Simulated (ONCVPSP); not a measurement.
Configuration tests for Gd (Z = 64) (ONCV)

ONCVPSP 4.0.1 input, shortened (lines: element, Z, core and valence counts, functional; n l f; lmax; l rc ep ncon nbas qcut; lloc lpopt rc5 dvloc0; l nproj debl; icmod fcfact rcfact), PBEsol, fully relativistic:

```
  Gd 64.00    9    5  -116133      upf
    1    0    2.00
    2    0    2.00
    2    1    6.00
    3    0    2.00
    3    1    6.00
    3    2   10.00
    4    0    2.00
    4    1    6.00
    4    2   10.00
    4    3    6.50
    5    0    2.00
    5    1    6.00
    5    2    1.50
    6    0    2.00
    3
    0    2.35    0.00    4    7    5.60
    1    1.45    0.00    4    8    5.00
    2    3.60    0.00    3    7    5.20
    3    1.45    0.00    4    9   11.70
    4    4    1.05    0.00
    0    2    1.50
    1    3    3.20
    2    2    3.90
    3    2    1.10
    0    0.00    0.00
```

Open shells are filled in proportion to 2j + 1.

Energies are relative to the spin-unpolarised reference configuration 4f6.5 5s2 5p6 5d1.5 6s2; without spin polarisation the order of configurations can differ from experiment. Not all tests gave a result: 1 of 4 tests not solved or not reliable.

```csv
valence configuration,charge,ΔE all-electron (eV),error AE − PS (meV)
4f7 5s2 5p6 5d1 6s2,0,-3.733,+51
4f7 5s2 5p6 5d1 6s1,+1,2.942,+68
4f7 5s2 5p6 5d1 6s0,+2,14.988,+94
```

Note: no bound ghost flagged; GHOST(+) flagged for s at 4.1 eV, d5/2 at 54.3 eV, d3/2 at 105.8 eV, p3/2 at 286.0 eV, p1/2 at 353.9 eV.

The ONCVPSP run behind this took 8.8 s on one thread (processor not recorded).
